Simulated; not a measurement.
The numbers below are computed, except where a source is named.
Ra LV, configuration [Ar] 3d10 4s2 4p4 (the NIST ground configuration). Level of theory: scalar-relativistic Kohn-Sham, PBE, spin-unpolarised, spherical densities, point nucleus (a radial shooting solver on a logarithmic mesh with Libxc functionals).

Unscreened Slater integrals over Kohn-Sham orbitals (eV). Empty in this configuration: 4d.

integral,value
"F0(4p,4p)",75.894
"F2(4p,4p)",39.298
"F0(4p,4s)",77.258
"G1(4p,4s)",51.784
"F0(4p,3d)",95.907
"F2(4p,3d)",28.238
"G1(4p,3d)",9.1192
"G3(4p,3d)",9.2950
"F0(4p,3p)",94.269
"F2(4p,3p)",30.119
"G0(4p,3p)",8.2437
"G2(4p,3p)",9.8825
"F0(4p,4d)",76.298
"F2(4p,4d)",38.826
"G1(4p,4d)",47.812
"G3(4p,4d)",30.808
"F0(4s,4s)",78.775
"F0(4s,3d)",98.398
"G2(4s,3d)",9.6529
"F0(4s,3p)",96.674
"G1(4s,3p)",10.016
"F0(4s,4d)",77.742
"G2(4s,4d)",38.508
"F0(3d,3d)",172.66
"F2(3d,3d)",88.575
"F4(3d,3d)",57.133
"F0(3d,3p)",161.46
"F2(3d,3p)",77.642
"G1(3d,3p)",84.359
"G3(3d,3p)",55.972
"F0(3d,4d)",98.052
"F2(3d,4d)",30.143
"F4(3d,4d)",15.372
"G0(3d,4d)",9.4831
"G2(3d,4d)",12.319
"G4(3d,4d)",9.7833
"F0(3p,3p)",155.04
"F2(3p,3p)",77.392
"F0(3p,4d)",95.503
"F2(3p,4d)",30.169
"G1(3p,4d)",7.3856
"G3(3p,4d)",7.8341
"F0(4d,4d)",76.984
"F2(4d,4d)",39.059
"F4(4d,4d)",26.681

Derived for the open shells (J is the average intra-shell exchange parameter used in DFT+U). 4p: J = F2/5 = 7.860 eV.

Run time: the run behind this took 0.12 s on one thread (processor not recorded).
